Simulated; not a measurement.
`CC(N)[SiH2]N` + PH₃ → `N[SiH2]P` + `CCN`  (ligand exchange at the Si–C bond)

Gas-phase electronic energies from the program, PBE0-D4/def2-TZVP geometries. CCSD(T)/CBS adds triple-zeta CCSD(T) − MP2 to the extrapolated MP2 energy (def2 sets, frozen cores). This one scheme is used for every species. Functionals use def2-TZVPP. B3LYP here is the variant with VWN-RPA as its local correlation; programs differ in this. One conformer a species, not always the lowest.

`CC(N)[SiH2]N`:

```xyz
15

C     1.328   -1.388   -0.085
C     0.018   -0.687    0.229
N     0.091   -0.064    1.552
Si   -0.318    0.718   -0.983
N    -1.502    1.788   -0.325
H     2.165   -0.687   -0.037
H     1.526   -2.193    0.632
H     1.312   -1.836   -1.082
H    -0.797   -1.427    0.150
H     0.344   -0.747    2.259
H    -0.813    0.314    1.808
H    -0.880    0.194   -2.261
H     0.986    1.390   -1.263
H    -2.242    2.124   -0.920
H    -1.217    2.502    0.326
```

PH₃:

```xyz
4

P     0.342   -0.333   -0.331
H    -0.853   -0.808    0.273
H    -0.279    0.852   -0.806
H     0.790    0.288    0.864
```

`N[SiH2]P`:

Cartesian coordinates in Å:
```
N -1.396 -0.372 0.625
Si 0.010 0.546 0.258
P 1.653 -0.892 -0.314
H -1.851 -0.930 -0.078
H -2.055 -0.030 1.304
H 0.396 1.258 1.504
H -0.171 1.571 -0.813
H 0.995 -1.266 -1.519
H 2.418 0.114 -0.967
```

`CCN`:

Z-matrix (Å, degrees):
```
C
C 1 1.521
H 1 1.094 2 110.9
H 1 1.094 2 111.5 3 120.1
H 1 1.094 2 110.9 3 -119.7
N 2 1.454 1 115.8 3 59.8
H 2 1.095 1 109.6 3 -178.0
H 2 1.095 1 109.6 3 -62.3
H 6 1.013 2 110.3 1 -58.7
H 6 1.013 2 110.3 1 58.7
```

```csv
level,ΔE (kJ/mol)
B3LYP-D4,-28.0
ωB97X-V,-27.1
PBE,-38.1
B3LYP,-34.1
```

**Question.** What does CCSD(T)/CBS give? (Best estimate.)

**Answer.** The calculation gave: -27.6 kJ/mol. The listed levels differ from it by -0.4, 0.5, -10.5, -6.5 kJ/mol.

Largest T1 diagnostic among the species: 0.013.

In def2-TZVPP, CCSD(T) changes the Hartree–Fock value by +8.6 kJ/mol (the triples alone add +0.7 kJ/mol) and MP2 changes it by +9.3 kJ/mol. The D4 term adds +6.1 kJ/mol with B3LYP and +3.6 kJ/mol with PBE0; it sums over pairs of atoms, weighted by their polarisabilities, and B3LYP, whose exchange is more repulsive, gets the larger term.

CCSD(T)/CBS has its own doubt, a few kJ/mol and more with outer-core shells, so smaller differences from it don't rank the levels.

Wall times of runs on species here (4 to 15 atoms): PBE0-D4/def2-TZVPP single point (4 runs), 0.65 to 3.2 s each on 2 to 4 threads; B3LYP-D4/def2-TZVPP single point (4 runs), 0.85 to 5.5 s each on 2 to 4 threads; wB97X-V/def2-TZVPP single point (4 runs), 2 to 8.5 s each on 2 to 4 threads; PBE0-D4/def2-TZVP relaxation (4 runs), 2.5 to 36 s each on 2 to 4 threads; CCSD(T)/def2-TZVPP single point (4 runs), 1 s to 12 min each on 2 to 4 threads; PBE0-D4/def2-TZVP vibrational analysis (3 runs), 8.5 to 77 s each on 2 threads. The processor was Arm Neoverse V2 (where recorded). Some hosts were shared, so the times are rough. The program was a development build.
